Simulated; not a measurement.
Species: F III. Configuration: [He] 2s2 2p3 (the NIST ground configuration).

Method: scalar-relativistic Kohn-Sham, PBEsol, spin-polarised, spherical densities, finite nucleus; open shells are filled with parallel spins first; Fermi nuclear charge, rms radius 2.8976 fm; computed with a radial shooting solver on a logarithmic mesh with Libxc functionals.

Energy parts (eV):
total: -2654.030
kinetic: 2653.185
electron-nucleus: -6088.543
Hartree: 1026.624
exchange-correlation: -245.297

Orbitals (lengths in bohr, moments of r in powers of bohr; <r^-3> diverges for s and p1/2):
| orbital | occ. | eigenvalue (eV) | <r^-3> | <1/r> |
|---|---|---|---|---|
| 1s up | 1 | -708.1822 | - | 8.605 |
| 1s down | 1 | -705.2095 | - | 8.632 |
| 2s up | 1 | -70.1818 | - | 1.600 |
| 2s down | 1 | -63.0242 | - | 1.547 |
| 2p up | 3 | -51.4580 | 10.72 | 1.492 |
| 2p down | 0 | -43.9787 | 9.873 | 1.431 |

The highest occupied level is 2p up at -51.458 eV. The spin density at the nucleus is -0.186 e/bohr^3 (1s -1.276, 2s 1.090). Summed over all electrons, <r^2> = 5.043 bohr^2, which gives a Langevin (diamagnetic) susceptibility term of -3.99 x 10^-6 cm^3/mol. The density falls to 0.001 e/bohr^3 at r = 2.45 bohr.

Run time: the run behind this took 0.07 s on one thread (processor not recorded).
